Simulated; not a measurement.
Reactions of `C[SiH2]SB(O)O`.

Isolated molecules relaxed with PBE0-D4/def2-TZVP; ΔE leaves out vibrations. CBS: MP2 limit from def2 TZ/QZ plus the TZ coupled-cluster correction, frozen cores. This one scheme is used for every species, atoms too. Open shells (•) are unrestricted, without spin–orbit coupling. Spin–orbit coupling would lower the free atoms: a little for B, C, O, S, Si. Elements past krypton have def2 core potentials. Bonds to Ge, Se, Te are less sure, by a few kJ/mol each and by 10 to 20 or more in all where they break to atoms, as the def2 sets lack core-valence functions. Scalar relativity is left out up to krypton. One conformer a species, not always the lowest. Close contacts that the SMILES don't draw, and that count in the energies: H···Si 1.62 Å in `C[SiH2]C1[SiH2][SiH2]1`.

| reaction | CCSD(T)/CBS(def2) (eV) |
| --- | --- |
| `C[SiH2]SB(O)O` + `BB` → `BB[SiH2]C` + `OB(O)S` | 0.81 |
| `C[SiH2]SB(O)O` → `OB(O)S` + `C[SiH]` | ? |
| `C[SiH2]SB(O)O` → B• + C• + 7 H• + 2 O• + S• + Si• | 52.05 |
| `C[SiH2]SB(O)O` + `CC[SeH]` → `CC[Se][SiH2]C` + `OB(O)S` | ? |
| `C[SiH2]SB(O)O` + `C1[SiH2][SiH2]1` → `C[SiH2]C1[SiH2][SiH2]1` + `OB(O)S` | 0.89 |
| `C[SiH2]SB(O)O` + H₂O → `C[SiH2]O` + `OB(O)S` | -0.17 |
| `C[SiH2]SB(O)O` → `OB(O)[S]`• + `C[SiH2]`• | 4.13 |
| `C[SiH2]SB(O)O` + `OB(O)[TeH]` → `C[SiH2][Te]B(O)O` + `OB(O)S` | ? |
| `C[SiH2]SB(O)O` + `[NH2][GeH3]` → `C[SiH2][NH][GeH3]` + `OB(O)S` | 0.11 |
| `C[SiH2]SB(O)O` → `COB(S)O[SiH3]` | 0.76 |

Q: Fill in the missing values. (Best estimate.)

A: the program gave: `C[SiH2]SB(O)O` → `OB(O)S` + `C[SiH]`: +3.18 eV; `C[SiH2]SB(O)O` + `CC[SeH]` → `CC[Se][SiH2]C` + `OB(O)S`: +0.06 eV; `C[SiH2]SB(O)O` + `OB(O)[TeH]` → `C[SiH2][Te]B(O)O` + `OB(O)S`: -0.02 eV.

Largest T1 diagnostic: 0.014, for `C[SiH2]C1[SiH2][SiH2]1`.

Wall times of runs on species here (3 to 15 atoms): PBE0-D4/def2-TZVP relaxation (18 runs), 0.8 s to 1.8 min each on 2 to 4 threads, plus one NVIDIA H100 GPU for 5 of the runs; PBE0-D4/def2-TZVP vibrational analysis (13 runs), 0.8 s to 3.5 min each on 2 to 4 threads. They ran on various AMD EPYC and Arm Neoverse processors (where recorded). Some hosts and some GPUs were shared, so the times are rough. The program was a development build.
